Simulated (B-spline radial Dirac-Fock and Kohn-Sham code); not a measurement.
**Binding energies of Rn⁵⁺**

System: Rn⁵⁺ in the configuration [Xe] 4f14 5d10 6s2 6p1; nuclear rms radius 5.6915 fm (A = 222).

The run's input, task.json:

```json
{"items": [{
  "Z": 86,
  "q": 5,
  "cfg": [[1, 0, 2], [2, 0, 2], [2, 1, 6], [3, 0, 2], [3, 1, 6], [3, 2, 10], [4, 0, 2], [4, 1, 6], [4, 2, 10], [4, 3, 14], [5, 0, 2], [5, 1, 6], [5, 2, 10], [6, 0, 2], [6, 1, 1]],
  "A": 222,
  "rrms": 5.6915,
  "do": ["binding"]
}]}
```

Launch: `python xray_run.py task.json out`

The computed values come from a radial finite-basis atomic code: relaxed Dirac-Fock hole states (ΔSCF) with Breit and QED corrections and a finite nucleus. Electron correlation is not included. Energies are counted from the vacuum level.

All terms are in eV, carry their sign (relaxation lowers the binding energy) and add up to the binding energy; ⟨r⟩ is the mean radius of the orbital in the initial state.

| subshell | −ε (Koopmans) | relaxation | Breit | QED | binding energy | ⟨r⟩ (bohr) |
| --- | --- | --- | --- | --- | --- | --- |
| K (1s) | 99137.6 | -96.59 | -379.92 | -201.77 | 98459.3 | 0.015 |
| L1 (2s) | 18256.5 | -57.05 | -45.44 | -31.98 | 18122.0 | 0.062 |
| L2 (2p1/2) | 17536.3 | -62.41 | -75.21 | -1.53 | 17397.1 | 0.051 |
| L3 (2p3/2) | 14781.7 | -57.51 | -42.17 | -3.84 | 14678.2 | 0.060 |
| M1 (3s) | 4597.0 | -31.11 | -8.66 | -7.50 | 4549.7 | 0.162 |
| M2 (3p1/2) | 4272.2 | -32.54 | -14.77 | -0.56 | 4224.3 | 0.153 |
| M3 (3p3/2) | 3641.9 | -29.84 | -7.65 | -0.99 | 3603.4 | 0.170 |
| M4 (3d3/2) | 3120.5 | -33.26 | -6.45 | 0.56 | 3081.3 | 0.148 |
| M5 (3d5/2) | 2989.6 | -32.35 | -4.18 | 0.22 | 2953.3 | 0.153 |
| N1 (4s) | 1181.3 | -12.65 | -1.85 | -1.92 | 1164.9 | 0.356 |
| N2 (4p1/2) | 1037.2 | -12.72 | -3.27 | -0.09 | 1021.1 | 0.356 |
| N3 (4p3/2) | 876.7 | -11.27 | -1.43 | -0.21 | 863.8 | 0.390 |
| N4 (4d3/2) | 643.5 | -11.34 | -0.95 | 0.16 | 631.4 | 0.391 |
| N5 (4d5/2) | 613.3 | -10.90 | -0.43 | 0.09 | 602.1 | 0.402 |
| N6 (4f5/2) | 307.3 | -11.28 | 0.13 | 0.14 | 296.3 | 0.403 |
| N7 (4f7/2) | 300.1 | -11.04 | 0.35 | 0.11 | 289.5 | 0.409 |
| O1 (5s) | 285.3 | -3.27 | -0.34 | -0.41 | 281.3 | 0.775 |
| O2 (5p1/2) | 230.7 | -3.05 | -0.59 | 0.00 | 227.1 | 0.818 |
| O3 (5p3/2) | 197.1 | -2.50 | -0.20 | -0.02 | 194.4 | 0.896 |
| O4 (5d3/2) | 115.5 | -1.94 | -0.06 | 0.04 | 113.5 | 1.038 |
| O5 (5d5/2) | 110.8 | -1.78 | 0.02 | 0.03 | 109.1 | 1.071 |
| P1 (6s) | 77.54 | -0.36 | -0.06 | -0.08 | 77.03 | 1.738 |
| P2,3 (6p) | 60.67 | -0.20 | -0.06 | 0.00 | 60.41 | 2.093 |

For the deepest level, K (1s), the Breit terms make up -0.386 % of the binding energy, QED -0.205 % and orbital relaxation -0.098 %.

Spin-orbit splittings: 2p 2718.9 eV, 3p 620.9 eV, 3d 128.0 eV, 4p 157.3 eV, 4d 29.29 eV, 4f 6.80 eV, 5p 32.68 eV, 5d 4.49 eV.

Going to the tabulated ground configuration of the next ion removes an electron from P2,3 (6p), computed at 60.41 eV. NIST lists 64 ± 2 eV as the ionisation energy of this species (theoretical), +3.59 eV from the computed value. Where a p, d or f shell is open in either ion the computed value averages over both j values and all terms, while the table refers to the lowest levels; that difference holds spin-orbit splitting (largest in heavy or highly charged ions), term energies where several electrons share open shells, and correlation, and it can reach 10 % or more.
